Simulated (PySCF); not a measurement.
A homologous series of growing length: n-germane amino/cyano. All species are isolated molecules in the gas phase. One relaxed conformer stands for each flexible species; it need not be the lowest. Strings in code marks are SMILES.

Level of theory: PBE-D3(BJ)/def2-TZVP // PBE0-D3(BJ)/def2-SVP (PySCF). Excitations are Tamm–Dancoff values on a coarser integration grid. The basis has no diffuse functions, so Rydberg states are missing or too high.

| species | T1 excitation (TDA) (eV) | HOMO–LUMO gap (eV) |
|---|---|---|
| n = 1 (`N#[C][GeH2][NH2]`) | 4.84 | 5.00 |
| n = 2 (`[GeH2]([NH2])[GeH2][C]#N`) | 4.78 | 4.94 |
| n = 3 (`N#[C][GeH2][GeH2][GeH2][NH2]`) | 4.48 | ? |
| n = 4 (`N#[C][GeH2][GeH2][GeH2][GeH2][NH2]`) | 4.26 | 4.35 |
| n = 5 (`N#[C][GeH2][GeH2][GeH2][GeH2][GeH2][NH2]`) | 4.10 | ? |

Problem. Complete the blanks.

Solution. 
- n = 3 (`N#[C][GeH2][GeH2][GeH2][NH2]`), HOMO–LUMO gap (eV): 4.60
- n = 5 (`N#[C][GeH2][GeH2][GeH2][GeH2][GeH2][NH2]`), HOMO–LUMO gap (eV): 4.17
